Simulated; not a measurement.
Be I, configuration [He] 2s2. Calculated with a radial shooting solver on a logarithmic mesh with Libxc functionals: scalar-relativistic Kohn-Sham, SOGGA, spin-polarised, spherical densities, finite nucleus; Fermi nuclear charge, rms radius 2.519 fm.

Local quantities along the radius. ELF = 1/(1 + alpha^2) is the electron localisation function; alpha = (tau - tau_W)/tau_unif compares the Pauli kinetic energy density with that of the uniform gas (summed over spins); 4 pi r^2 rho is in e/bohr; s = |grad rho|/(2 (3 pi^2)^(1/3) rho^(4/3)) is the reduced gradient. tau is taken from the large components.

| r (bohr) | ELF | alpha | 4 pi r^2 rho | s |
|---|---|---|---|---|
| 0.02162 | 1.000 | 2.092e-06 | 0.1748 | 0.4192 |
| 0.02705 | 1.000 | 3.429e-06 | 0.2619 | 0.4245 |
| 0.03357 | 1.000 | 5.594e-06 | 0.3829 | 0.4311 |
| 0.04167 | 1.000 | 9.268e-06 | 0.5528 | 0.4396 |
| 0.05171 | 1.000 | 0.00001565 | 0.7860 | 0.4503 |
| 0.0647 | 1.000 | 0.00002760 | 1.109 | 0.4646 |
| 0.0803 | 1.000 | 0.00004911 | 1.510 | 0.4822 |
| 0.09966 | 1.000 | 0.00009053 | 1.997 | 0.5049 |
| 0.1247 | 1.000 | 0.0001787 | 2.568 | 0.5356 |
| 0.1547 | 1.000 | 0.0003636 | 3.130 | 0.5746 |
| 0.192 | 1.000 | 0.0007903 | 3.614 | 0.6267 |
| 0.2403 | 1.000 | 0.001927 | 3.912 | 0.7006 |
| 0.2982 | 1.000 | 0.005047 | 3.890 | 0.8008 |
| 0.3701 | 1.000 | 0.01499 | 3.505 | 0.9447 |
| 0.4593 | 0.997 | 0.05193 | 2.802 | 1.157 |
| 0.5746 | 0.951 | 0.2278 | 1.913 | 1.480 |
| 0.7132 | 0.451 | 1.103 | 1.143 | 1.868 |
| 0.8851 | 0.046 | 4.551 | 0.6524 | 1.925 |
| 1.107 | 0.026 | 6.117 | 0.4960 | 0.9091 |
| 1.374 | 0.268 | 1.655 | 0.5927 | 0.3088 |
| 1.706 | 0.948 | 0.2338 | 0.7494 | 0.4185 |
| 2.134 | 0.999 | 0.02533 | 0.8060 | 0.6841 |
| 2.648 | 1.000 | 0.002517 | 0.6891 | 1.013 |
| 3.287 | 1.000 | 0.0001951 | 0.4558 | 1.497 |
| 4.079 | 1.000 | 0.00001044 | 0.2264 | 2.287 |
| 5.104 | 1.000 | 2.779e-07 | 0.07965 | 3.772 |
| 6.334 | 1.000 | 3.933e-09 | 0.02034 | 6.905 |
| 7.861 | 1.000 | 2.221e-11 | 0.003334 | 14.58 |
| 9.835 | 1.000 | 2.467e-13 | 0.0002931 | 37.65 |

On this mesh the ELF has minima near r = 0.99 bohr, which separate the shells.

The calculation behind this took 0.17 s on one thread (processor not recorded).
